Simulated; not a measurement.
Compare A (`C=C(C)[SiH2]F`) with its isomer B (`FC/C=C/[SiH3]`).

Calculated with an electronic-structure code (gas phase, PBE0-D4/def2-TZVP geometries, no zero-point term in ΔE). CBS: MP2 limit from def2 TZ/QZ plus the TZ coupled-cluster correction, frozen cores. Functionals use def2-TZVPP. B3LYP here is the variant with VWN-RPA as its local correlation; programs differ in this. Each species was taken in one conformer, which may not be the lowest.

Which is lower in electronic energy at CCSD(T)/CBS, and by how much? (Estimate.)

Computed: A, by 52.2 kcal/mol.

Give E(B) − E(A) in kcal/mol with B3LYP-D4, r2SCAN-D4, ωB97M-V, MP2/def2-TZVPP, HF/def2-TZVPP, CCSD(T)/def2-TZVPP, B2PLYP. (Best estimate.)

The calculation gave: B3LYP-D4 50.0, r2SCAN-D4 50.3, ωB97M-V 50.4, MP2/def2-TZVPP 53.8, HF/def2-TZVPP 50.4, CCSD(T)/def2-TZVPP 51.0, B2PLYP 51.0. None reverses the order clearly.

Largest T1 diagnostic: 0.011.

From PBE to PBE0 (25 % exact exchange), in def2-TZVPP and without D4, E(B) − E(A) moves by +1.3 kcal/mol. The D4 term adds +0.8 kcal/mol with B3LYP and +0.4 kcal/mol with PBE0; it sums over pairs of atoms, weighted by their polarisabilities, and B3LYP, whose exchange is more repulsive, gets the larger term.

Wall-clock times of runs on species here (12 atoms): PBE0-D4/def2-TZVPP single point (2 runs), 2.2 to 2.9 s each; r2SCAN-D4/def2-TZVPP single point (2 runs), 3.9 to 4.7 s each; PBE0-D4/def2-TZVP relaxation (2 runs), 21 to 22 s each; PBE0-D4/def2-TZVP vibrational analysis, 2.7 min. They ran on 4 threads of Arm Neoverse V1 or Arm Neoverse V2. The hosts were shared, and the program was a development build.
